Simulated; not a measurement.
C3H10BN can be A, `CBC(C)N`, or B, `BN(C)CC`.

Isolated molecules relaxed with PBE0-D4/def2-TZVP; ΔE leaves out vibrations. CBS: MP2 limit from def2 TZ/QZ plus the TZ coupled-cluster correction, frozen cores. Functionals use def2-TZVPP. B3LYP here is the variant with VWN-RPA as its local correlation; programs differ in this. One conformer a species, not always the lowest.

(1) Which isomer does CCSD(T)/CBS put lower? Give the gap. (Estimate.)

(2) Give E(B) − E(A) in kcal/mol with B3LYP-D4, PBE-D4, B3LYP, r2SCAN-D4, MP2/def2-TZVPP, CCSD(T)/def2-TZVPP, B2PLYP. (Best estimate.)

Largest T1 diagnostic: 0.012.

Answers

(1) Computed: B, by 19.6 kcal/mol.

(2) The program gave: B3LYP-D4 -20.3, PBE-D4 -19.4, B3LYP -20.0, r2SCAN-D4 -18.8, MP2/def2-TZVPP -20.4, CCSD(T)/def2-TZVPP -20.5, B2PLYP -20.3. None reverses the order clearly.

In def2-TZVPP, CCSD(T) changes the Hartree–Fock value by −1.7 kcal/mol (the triples alone add −0.6 kcal/mol) and MP2 changes it by −1.6 kcal/mol.

Wall-clock times of runs on species here (15 atoms): PBE0-D4/def2-TZVPP single point (2 runs), 3.4 to 10 s each; PBE0-D4/def2-TZVP vibrational analysis, 17 min. They ran on 4 threads of Arm Neoverse V1 or Intel Xeon at 2.5 GHz. The hosts were shared, so the times are rough. The program was a development build.
